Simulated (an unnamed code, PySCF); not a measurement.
System: CH4BO2, net charge 0, doublet state. It need not be the lowest isomer of its formula. 
Coordinates optimised at B3LYP-D3(BJ)/def2-TZVP (unnamed code):
```
O
B 1 1.3524
O 2 1.3335 1 127.69
C 1 1.4326 2 119.97 3 0.00
H 4 1.0876 1 107.16 2 -180.00
H 4 1.0915 5 109.48 1 120.12
H 4 1.0915 5 109.48 6 119.77
H 2 1.2088 3 111.79 1 -180.00
```
Charge 0, spin multiplicity 2.

Dipole moments at this geometry, in debye (magnitudes).

```tsv
level	program	dipole (D)
PBE/def2-TZVPD	unnamed code	1.57
BLYP/def2-TZVPD	unnamed code	1.58
r2SCAN/def2-TZVPD	unnamed code	1.56
B97M-V/def2-TZVPD	unnamed code	1.56
B3LYP/def2-TZVPD	unnamed code	1.54
PBE0/def2-TZVPD	unnamed code	1.53
BHLYP/def2-TZVPD	unnamed code	1.55
M06-2X/def2-TZVPD	PySCF	1.49
HSE06/def2-TZVPD	unnamed code	1.52
CAM-B3LYP/def2-TZVPD	unnamed code	___
LC-wPBE/def2-TZVPD	unnamed code	1.55
wB97M-V/def2-TZVPD	unnamed code	1.55
CCSD(T)/aug-cc-pVDZ	unnamed code	___
```

Q: Some entries are withheld; supply them.

A: 
- CAM-B3LYP/def2-TZVPD, dipole (D): 1.55
- CCSD(T)/aug-cc-pVDZ, dipole (D): 1.55
